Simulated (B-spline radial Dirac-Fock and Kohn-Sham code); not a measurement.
**X-ray emission lines of Ac⁴⁶⁺**

System: the Ac⁴⁶⁺ ion in the configuration [Kr] 4d7.

Method: Dirac-Fock (average of configuration) total-energy differences with a finite nucleus, the Breit interaction including its frequency dependence, and self-energy and vacuum-polarisation corrections. Computed with an atomic code on a B-spline grid. A line energy is the difference of two single-hole energies; the list is a selection of electric-dipole transitions between resolved j subshells. No correlation.

```
        line  energy (eV)  wavelength (Å)
 Kβ2' (K-N3)     106178.0         0.11677
Kβ2'' (K-N2)     105941.0         0.11703
  Kβ1 (K-M3)     102897.0         0.12049
  Kβ3 (K-M2)     102139.7         0.12139
  Kα1 (K-L3)      90882.2         0.13642
  Kα2 (K-L2)      87669.8         0.14142
 Lγ3 (L1-N3)      19277.6         0.64315
 Lγ2 (L1-N2)      19040.7         0.65115
 Lγ5 (L2-N1)      18114.3         0.68445
 Lβ3 (L1-M3)      15996.7         0.77506
 Lβ4 (L1-M2)      15239.3         0.81358
 Lβ6 (L3-N1)      14901.9         0.83200
  Lη (L2-M1)      14128.6         0.87754
 Lα1 (L3-M5)      12703.8         0.97596
  Lℓ (L3-M1)      10916.2          1.1358
       M1-N3       4379.5          2.8310
       M1-N2       4142.5          2.9930
       M2-N1       3644.4          3.4020
       M3-N1       2887.1          4.2945
 Mζ1 (M5-N3)       2591.9          4.7835
```
